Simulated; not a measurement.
All-electron atom: Th4+ in [Rn] (the NIST ground configuration). Calculated with a radial shooting solver on a logarithmic mesh with Libxc functionals: Dirac Kohn-Sham, PBE, spin-unpolarised, spherical densities, point nucleus.

Unscreened Slater integrals over Kohn-Sham orbitals (cm^-1). Large and small components are both included.

| integral | value |
|---|---|
| F0(6p3/2,6p3/2) | 105820 |
| F2(6p3/2,6p3/2) | 58398 |
| F0(6p3/2,6p1/2) | 111050 |
| G2(6p3/2,6p1/2) | 58367 |
| F0(6p3/2,6s1/2) | 115340 |
| G1(6p3/2,6s1/2) | 69944 |
| F0(6p3/2,5d5/2) | 128260 |
| F2(6p3/2,5d5/2) | 43536 |
| G1(6p3/2,5d5/2) | 12967 |
| G3(6p3/2,5d5/2) | 12504 |
| F0(6p1/2,6p1/2) | 117610 |
| F0(6p1/2,6s1/2) | 123110 |
| G1(6p1/2,6s1/2) | 84786 |
| F0(6p1/2,5d5/2) | 140230 |
| G3(6p1/2,5d5/2) | 18593 |
| F0(6s1/2,6s1/2) | 129780 |
| F0(6s1/2,5d5/2) | 151690 |
| G2(6s1/2,5d5/2) | 28419 |
| F0(5d5/2,5d5/2) | 209760 |
| F2(5d5/2,5d5/2) | 111290 |
| F4(5d5/2,5d5/2) | 75698 |

Timing: the run behind this needed 0.24 s on one thread (processor not recorded).
